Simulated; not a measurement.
One change: `C[S][SnH]([CH3])[F]` becomes `C[O][Sn]([CH3])([F])[S]C`.

PBE0-D4/def2-TZVP geometries, multiplicity 1. Each molecule was computed in one conformer, which needn't be the lowest.

Elements past krypton have def2 core potentials.

| property | `C[S][SnH]([CH3])[F]` |
| --- | --- |
| ideal-gas entropy at 298 K and 1 bar (rigid rotor, harmonic PBE0-D4/def2-TZVP) / J/(mol·K) | 412 |
| HOMO–LUMO gap (B3LYP/def2-TZVPP) / eV | 5.98 |
| HOMO energy (B3LYP/def2-TZVPP) / eV | -6.80 |
| LUMO energy (PBE0/def2-TZVPP) / eV | -0.51 |
| HOMO energy (ωB97M-V/def2-TZVPP) / eV | -9.24 |
| HOMO–LUMO gap (ωB97M-V/def2-TZVPP) / eV | 10.53 |

**Question.** What does the change do to each property? (Best estimate.)

**Answer.** The program gave:
```tsv
property	`C[O][Sn]([CH3])([F])[S]C`	shift
ideal-gas entropy at 298 K and 1 bar (rigid rotor, harmonic PBE0-D4/def2-TZVP) / J/(mol·K)	489	77
HOMO–LUMO gap (B3LYP/def2-TZVPP) / eV	5.63	-0.35
HOMO energy (B3LYP/def2-TZVPP) / eV	-6.93	-0.13
LUMO energy (PBE0/def2-TZVPP) / eV	-0.98	-0.47
HOMO energy (ωB97M-V/def2-TZVPP) / eV	-9.39	-0.15
HOMO–LUMO gap (ωB97M-V/def2-TZVPP) / eV	10.28	-0.25
```

With PBE0 the HOMO falls by 0.13 eV and the LUMO falls by 0.47 eV, so the gap narrows by about 0.34 eV. PBE moves the HOMO by -0.10 eV and ωB97M-V by -0.15 eV. The zero-point energy changes by 91.3 kJ/mol with +12 modes. Modes under 60 cm⁻¹, often nearly free rotors, make the harmonic entropy too high.

B3LYP here is the variant with VWN-RPA as its local correlation; programs differ in this.

Wall times of runs on species here (12 to 16 atoms): PBE0-D4/def2-TZVPP single point (2 runs), 4.7 to 4.8 s each; wB97M-V/def2-TZVPP single point (2 runs), 8 to 9 s each; PBE0-D4/def2-TZVP relaxation (2 runs), 25 to 79 s each; PBE0-D4/def2-TZVP vibrational analysis (2 runs), 2.8 to 4.2 min each. They ran on one NVIDIA H100 GPU, with 2 to 3 threads of AMD EPYC 7R13 (where recorded). Some hosts and some GPUs were shared, and the program was a development build.
